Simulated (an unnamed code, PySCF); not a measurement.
Reaction (SMILES): C=N[CH2-] -> [CH-]1CN1
Structures are relaxed separately at B3LYP-D3(BJ)/def2-TZVP in the unnamed code, one conformer each, not searched for the lowest.

Property: isomerisation energy (0 K, with B3LYP-D3(BJ) harmonic zero-point energies from PySCF), in kcal/mol. Correlated levels leave the core frozen unless marked. Spin-orbit coupling is left out. No relativistic terms. Anions need diffuse functions: aug- sets have them; def2-D sets add few; the other sets have none. CBS marks a two-point X^-3 extrapolation of the correlation energy; Hartree-Fock from the larger set. The bracket is a focal-point correction in the basis named.

| level | program | isomerisation energy (kcal/mol) |
|---|---|---|
| SVWN5/def2-TZVPD | unnamed code | 39.3 |
| BLYP-D3(BJ)/def2-TZVPD | unnamed code + dftd3 | 42.3 |
| TPSS-D3(BJ)/def2-TZVPD | PySCF + dftd3 | 36.7 |
| PBE0-D4/def2-TZVP | unnamed code + dftd4 | 36.6 |
| PBE0/def2-TZVP | unnamed code | 36.6 |
| TPSSh-D4/def2-TZVPD | PySCF + dftd4 | 35.8 |
| MN15-D3(BJ)/def2-TZVPD | PySCF + dftd3 | 34.5 |

Q: Predict the RI-MP2/CBS(aug-cc-pVTZ,aug-cc-pVQZ)+[CCSD(T)-MP2]/aug-cc-pVTZ result (unnamed code).

A: 33.5 kcal/mol, so MN15-D3(BJ)/def2-TZVPD differs from it by 1.0 kcal/mol.
